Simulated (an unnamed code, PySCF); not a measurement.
System: LiCl (charge 0, singlet). SMILES: [Cl-].[Li+]
Structure (B3LYP-D3(BJ)/def2-TZVP (unnamed code) minimum search):
```
Li
Cl 1 2.0169
```

Property: vertical ionisation energy (to the doublet state of charge +1; each state is the SCF solution reached for its spin), in eV. Cores are frozen in the correlated levels unless marked. UHF or UKS for open shells. Spin-orbit coupling is left out. Non-relativistic. CBS(X,Y): correlation extrapolated as X^-3; Hartree-Fock from the larger set.

```json
[
 {"level": "SVWN5/def2-TZVPD", "program": "unnamed code", "vertical ionisation energy (eV)": "10.35"},
 {"level": "r2SCAN/def2-TZVPD", "program": "unnamed code", "vertical ionisation energy (eV)": "10.02"},
 {"level": "wB97X-V/def2-TZVPD", "program": "unnamed code", "vertical ionisation energy (eV)": "10.02"},
 {"level": "CCSD/def2-QZVPPD", "program": "unnamed code", "vertical ionisation energy (eV)": "9.89"},
 {"level": "CCSD/CBS(def2-TZVPPD,def2-QZVPPD)", "program": "unnamed code", "vertical ionisation energy (eV)": "9.98"},
 {"level": "CCSD(T)/def2-TZVPPD", "program": "unnamed code", "vertical ionisation energy (eV)": "9.85"}
]
```

For comparison, minus the highest occupied orbital energy (PySCF): 5.87 eV at PBE/def2-TZVPD, 8.46 eV at M06-2X/def2-TZVPD, 7.88 eV at MN15/def2-TZVPD.
